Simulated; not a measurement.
Consider the substitution at a C–C bond: `OCCOCCO` + CH₃OH → `COCO` + `COCCO`.

Program: an electronic-structure code. Geometries: PBE0-D4/def2-TZVP. ΔE: electronic, gas phase. CBS: MP2 limit from def2 TZ/QZ plus the TZ coupled-cluster correction, frozen cores. This one scheme is used for every species. Functionals use def2-TZVPP. Each species was taken in one conformer, which may not be the lowest.

`OCCOCCO`:

Z-matrix (Å, degrees):
```
C
C 1 1.514
O 1 1.409 2 111.6
H 1 1.098 2 109.5 3 -124.6
H 1 1.092 2 109.5 3 117.7
O 2 1.402 1 108.5 3 -179.4
H 2 1.099 1 109.7 3 -58.0
H 2 1.103 1 109.9 3 59.9
H 3 0.960 1 108.6 2 -68.9
C 6 1.408 2 113.5 1 178.3
C 10 1.507 6 107.4 2 -174.8
H 10 1.101 6 110.6 2 64.6
H 10 1.100 6 110.0 2 -55.1
O 11 1.406 10 111.8 6 61.3
H 11 1.093 10 109.5 6 -180.0
H 11 1.099 10 109.1 6 -62.0
H 14 0.962 11 106.6 10 -51.4
```

CH₃OH:

Z-matrix (Å, degrees):
```
C
O 1 1.409
H 1 1.097 2 112.4
H 1 1.090 2 107.0 3 -118.5
H 1 1.097 2 112.4 3 123.0
H 2 0.959 1 108.5 3 -61.6
```

`COCO`:

Z-matrix (Å, degrees):
```
C
O 1 1.410
H 1 1.090 2 107.2
H 1 1.098 2 110.9 3 118.9
H 1 1.094 2 111.6 3 -119.7
C 2 1.391 1 113.3 3 -179.1
O 6 1.398 2 113.5 1 -67.9
H 6 1.095 2 105.4 1 169.5
H 6 1.097 2 111.0 1 50.4
H 7 0.962 6 108.0 2 -64.4
```

`COCCO`:

Cartesian coordinates in Å:
```
C 1.280 1.404 0.484
O 0.816 0.170 0.011
C -0.532 -0.071 0.336
C -0.935 -1.356 -0.340
O -0.817 -1.267 -1.739
H 2.321 1.505 0.178
H 1.225 1.459 1.580
H 0.701 2.238 0.065
H -1.161 0.757 -0.025
H -0.661 -0.153 1.426
H -1.982 -1.575 -0.116
H -0.324 -2.179 0.058
H 0.068 -0.932 -1.917
```

| level | ΔE (kcal/mol) |
| --- | --- |
| PBE-D4 | 0.1 |
| r2SCAN-D4 | 0.0 |
| PBE0-D4 | 0.9 |
| ωB97X-V | 0.4 |
| PBE | 0.0 |
| HF/def2-TZVPP | 0.3 |
| HF/CBS(def2) | 0.4 |
| MP2/CBS(def2) | 2.3 |

(1) What does CCSD(T)/CBS give? (An estimate is asked.)

Largest T1 diagnostic among the species: 0.011.

Answers

(1) The program gave: +1.9 kcal/mol. The listed levels differ from it by -1.8, -1.9, -1.0, -1.5, -1.9, -1.6, -1.5, 0.4 kcal/mol.

From PBE to PBE0 (25 % exact exchange), in def2-TZVPP and without D4, ΔE moves by +0.8 kcal/mol.

CCSD(T)/CBS has its own doubt, a few kJ/mol and more with outer-core shells, so smaller differences from it don't rank the levels.

Wall-clock times of runs on species here (6 to 17 atoms): PBE-D4/def2-TZVPP single point (4 runs), 1.4 to 12 s each on 2 threads, plus one NVIDIA H100 GPU for one of the runs; r2SCAN-D4/def2-TZVPP single point (4 runs), 2.6 to 15 s each on 2 threads, plus one NVIDIA H100 GPU for one of the runs; CCSD(T)/def2-TZVPP single point (4 runs), 6.5 to 31 s each on 2 threads, plus one NVIDIA H100 GPU for 3 of the runs; PBE0-D4/def2-TZVP vibrational analysis, 29 s on 2 threads. The processor was AMD EPYC 7R13 (where recorded). Some hosts and some GPUs were shared with other jobs. The program was a development build.
